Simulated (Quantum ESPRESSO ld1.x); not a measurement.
Fm5+, configuration [Rn] 5f9 (the NIST ground configuration).

Method: non-relativistic Kohn-Sham, LDA (Slater exchange, Perdew-Zunger correlation), spin-unpolarised, spherical densities, point nucleus; relativity is left out, which matters for an element this heavy; computed with ld1.x of Quantum ESPRESSO 7.5.

Energy parts (hartree):
| part | energy |
|---|---|
| total | -31270.2063 |
| kinetic | 31262.4359 |
| electron-nucleus | -73985.6766 |
| Hartree | 11938.9127 |
| exchange-correlation | -485.8783 |

Orbitals (lengths in bohr, moments of r in powers of bohr):
orbital	occ.	eigenvalue (hartree)	<r^4>
1s	2	-4389.91	2.344e-07
2s	2	-776.464	0.00003617
2p	6	-753.624	0.00002230
3s	2	-202.834	0.001133
3p	6	-191.414	0.0009737
3d	10	-170.005	0.0006099
4s	2	-55.0953	0.02062
4p	6	-49.6615	0.02080
4d	10	-39.4665	0.02063
4f	14	-25.2037	0.01862
5s	2	-13.9241	0.3276
5p	6	-11.6948	0.3833
5d	10	-7.71933	0.5667
5f	9	-2.94542	1.839
6s	2	-3.58279	6.931
6p	6	-2.89906	9.986

The highest occupied level is 6p at -78.887 eV. Summed over all electrons, <r^2> = 43.92 bohr^2, which gives a Langevin (diamagnetic) susceptibility term of -34.8 x 10^-6 cm^3/mol. The density falls to 0.001 e/bohr^3 at r = 3.12 bohr.

Time and hardware: the calculation behind this took 0.63 s on one thread (processor not recorded).
